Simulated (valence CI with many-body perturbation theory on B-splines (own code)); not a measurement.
**Bk³³⁺ in brief**

Level of theory: relativistic CI+MBPT: four valence electrons over a frozen Dirac-Fock core [Kr] 4d10 4f14, a basis of 11 s, 11 p, 10 d, 8 f, 5 g, 2 h functions for each j, with the one-electron correlation potential Σ1 (screened to all orders), the two-electron term Σ2, the three-electron term Σ3, Breit, model QED; selected single and double excitations, second order for the rest, scaled by the run's own slope (own B-spline code, finite nucleus).

The last digits are not significant, and no measured levels were compared; by estimate large intervals hold to a few tenths of a per cent, small ones and those within an open d or f shell to about a per cent. The list stops below the first excitations out of the core.

Levels are named by their leading jj configuration (3d3/2^4 stands for four electrons in 3d with j = 3/2), which in mixed levels can hold well under half, so a name can repeat and another be missing.

Rates and lifetimes use the calculated energies. Strong lines usually hold to 10 to 20 %, long lifetimes can be off by a factor of two.

Problem. What is the ground level?

Solution. (5s^2 5p1/2^2) J=0, composition 69 % 5s²5p² ³P + 31 % 5s²5p² ¹S.

Problem. Among levels below 1732300 cm⁻¹, which E1 lines absorb most strongly from the ground level?

Solution. to (5s 5p1/2^2 5p3/2) J=1 at 6.749 nm, f = 1.04.

Problem. What is the ionisation energy?

Solution. 1199.6 eV; NIST lists 1200 ± 60 eV (theoretical).

Problem. Where does the other parity begin?

Solution. At (5s 5p1/2^2 5p3/2) J=2, 1405500 cm⁻¹.

Problem. Name the longest-lived excited levels whose lifetime is computed, and their main decay.

Solution. (5s^2 5p1/2 5p3/2) J=2 at 807260 cm⁻¹ lives 1.20 μs, mostly by E2 to (5s^2 5p1/2^2) J=0; (5s^2 5p1/2 5p3/2) J=1 at 784260 cm⁻¹ lives 179 ns, mostly by M1 to (5s^2 5p1/2^2) J=0.

Timing: the run behind this took 66 s on one thread of Intel Xeon 6975P-C (Granite Rapids). The host was shared with other jobs, which can slow a run.
